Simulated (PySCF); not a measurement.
[La(ox)]+ relaxed at several levels

Computed with PySCF 2.14.0, PBE0, def2-SVP on the ligands, density fitting, scalar-relativistic core potentials, no spin-orbit coupling, vacuum. Each row is relaxed at its own level from the same template. Distances are means of the shortest metal–ligand contacts, charges and spins Mulliken's. lcecp potentials hold a fixed number of 4f electrons in the core, out of states, spins and gaps. Ligands: ox oxalate.

```tsv
level	basis on the metal	point group	M–ox (Å)	charge on M (e)	HOMO–LUMO gap (eV)	strongest infrared band, degenerate modes summed (cm⁻¹)	unstable modes (below −25 cm⁻¹)
PBE0	def2-SVP with ECP46	C2v	2.129	1.53	4.16	1968	0
```

**Question.** What does the calculation give for PBE0, lcecp-1-SVP with ECP46?

**Answer.** point group: C2v, M–ox (Å): 2.110, charge on M (e): 1.62, strongest infrared band, degenerate modes summed (cm⁻¹): 1973, unstable modes (below −25 cm⁻¹): 0.
```xyz
7

La    0.0000    0.0000   -0.9028
O     1.2611    0.0000    0.7886
O    -1.2611    0.0000    0.7886
C     0.7849    0.0000    2.0706
C    -0.7849    0.0000    2.0706
O     1.4411    0.0000    3.0495
O    -1.4411    0.0000    3.0495
```

One start shape was tried for each, so a minimum needn't be the lowest isomer.

Run times: 6 timed runs behind this (inputs of 7 atoms) took 18 to 86 s of wall time each (median 38 s), on 2 threads of Arm Neoverse V2 or Intel Xeon 6975P-C (Granite Rapids). The hosts were shared, so the times are rough.
